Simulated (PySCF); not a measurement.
Several molecules and their computed UV-vis stick spectra, shuffled. Computed, not measured: PySCF 2.14.0, density-fitted response routines, TDDFT CAM-B3LYP/def2-SVPD, vertical, gas phase, core orbitals frozen in the response. Geometries: GFN2-xTB; one conformer of each isolated species. Triplets are in the Tamm–Dancoff approximation.

A. `C[SiH2]O[SiH](C)C`
B. `F[C@@H]1OCC[C@@H](F)O1`
C. `C1=CCC=C1`
D. `Cc1cccc(F)p1`
E. `OCC[SiH2]C[SiH3]`

Lowest singlet levels (six at most, fewer where fewer were computed) with oscillator strengths:

1. 172 nm (f 0.007); 158 nm (f 0.003); 155 nm (f 0.002); 154 nm (f 0.030); 152 nm (f 0.013); 150 nm (f 0.003); T1 6.91 eV
2. 263 nm (f 0.006); 244 nm (f 0.103); 231 nm (f 0.018); 209 nm (f 0.322); 203 nm (f 0.000); 194 nm (f 0.372); T1 3.13 eV
3. 149 nm (f 0.000); 143 nm (f 0.011); 138 nm (f 0.010); 136 nm (f 0.012); 133 nm (f 0.004); 131 nm (f 0.036); T1 8.23 eV
4. 237 nm (f 0.087); 195 nm (f 0.000); 175 nm (f 0.007); 175 nm (f 0.051); 173 nm (f 0.000); 159 nm (f 0.000); T1 3.14 eV
5. 162 nm (f 0.011); 161 nm (f 0.010); 155 nm (f 0.090); 153 nm (f 0.028); 151 nm (f 0.006); 148 nm (f 0.050); T1 7.35 eV

Problem. Which spectrum belongs to which structure?

Solution. 1 = E, 2 = D, 3 = B, 4 = C, 5 = A.
- A: S1 at 7.64 eV, HOMO→LUMO (49%), HOMO→LUMO+1 (16%), HOMO→LUMO+2 (10%); Löwdin shares by element: HOMO carbon 29% or more, oxygen 25%, silicon 11% or more (atoms not listed hold the other 34%); LUMO silicon 33%, carbon 20% or more (atoms not listed hold the other 48%); HOMO -9.39 and LUMO 1.15 eV.
- B: S1 at 8.34 eV, HOMO→LUMO (88%); Löwdin shares by element: HOMO oxygen 60%, carbon 19% or more (atoms not listed hold the other 21%); LUMO carbon 30% or more, hydrogen 22% or more (atoms not listed hold the other 48%); HOMO -10.11 and LUMO 1.13 eV.
- C: S1 at 5.23 eV, HOMO→LUMO (98%); Löwdin shares by element: HOMO carbon 86% or more; LUMO carbon 73% or more (atoms not listed hold the other 27%); HOMO -7.64 and LUMO 0.63 eV; point group C2v, 3 of its 6 listed states under f = 0.0005.
- D: S1 at 4.72 eV, HOMO-1→LUMO (57%), HOMO→LUMO+1 (36%); Löwdin shares by element: HOMO carbon 45% or more, phosphorus 32% (atoms not listed hold the other 23%); LUMO carbon 46% or more, phosphorus 33% (atoms not listed hold the other 20%); HOMO -8.27 and LUMO -0.57 eV; point group Cs, 1 of its 6 listed states under f = 0.0005.
- E: S1 at 7.22 eV, HOMO→LUMO+1 (36%), HOMO→LUMO (27%), HOMO→LUMO+2 (15%); Löwdin shares by element: HOMO oxygen 58%, carbon 23% or more, hydrogen 8% or more; LUMO silicon 40%, carbon 10% or more, hydrogen 7% or more (atoms not listed hold the other 43%); HOMO -9.40 and LUMO 0.92 eV.

Run times: 5 timed runs behind this (TDDFT CAM-B3LYP/def2-SVPD; inputs of 11 to 18 atoms) took 12 to 97 s of wall time each (median 47 s), on one thread of Arm Neoverse N1 or Arm Neoverse V1 (where recorded). Some hosts were shared with other jobs.
